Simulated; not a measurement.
C2H8O2Si can be A, `CO[SiH2]CO`, or B, `COC(O)[SiH3]`.

Gas-phase electronic energies from the program, PBE0-D4/def2-TZVP geometries. CCSD(T)/CBS is the MP2 limit (def2-TZVPP, def2-QZVPP) plus CCSD(T) − MP2 in def2-TZVPP, frozen cores. DFT in def2-TZVPP. B3LYP here is the variant with VWN-RPA as its local correlation; programs differ in this. Each species was taken in one conformer, which may not be the lowest.

(1) Which is lower in electronic energy at CCSD(T)/CBS, and by how much? (An estimate is asked.)

(2) Give E(B) − E(A) in kcal/mol with ωB97M-V, B3LYP-D4, r2SCAN-D4, HF/def2-TZVPP, B2PLYP, PBE-D4, CCSD(T)/def2-SVP. (An estimate is asked.)

(3) Does the order hold for the free energy at 298.15 K (harmonic terms from PBE0-D4)? (Best estimate.)

Largest T1 diagnostic: 0.012.

Results:

(1) Computed: A, by 32.9 kcal/mol.

(2) Computed: ωB97M-V 32.2, B3LYP-D4 32.3, r2SCAN-D4 32.0, HF/def2-TZVPP 33.8, B2PLYP 32.7, PBE-D4 29.9, CCSD(T)/def2-SVP 25.4. None reverses the order clearly.

(3) The program gave: Yes: G(B) − G(A) = +32.2 kcal/mol, for one conformer each. Modes under 60 cm⁻¹, often nearly free rotors, make the harmonic entropy too high.

From BLYP to BHLYP (50 % exact exchange), in def2-TZVPP and without D4, E(B) − E(A) moves by +2.1 kcal/mol. At CCSD(T), def2-SVP lies −7.6 kcal/mol from the extrapolated value and def2-TZVPP −1.0 kcal/mol.

Wall times of runs on species here (13 atoms): PBE-D4/def2-TZVPP single point (2 runs), 2.4 to 2.8 s each; B3LYP-D4/def2-TZVPP single point (2 runs), 4.3 to 5.5 s each; MP2/def2-QZVPP single point (2 runs), 23 to 26 s each; CCSD(T)/def2-TZVPP single point (2 runs), 3.2 to 4.1 min each. They ran on 4 threads of Arm Neoverse V2. The hosts were shared with other jobs. The program was a development build.
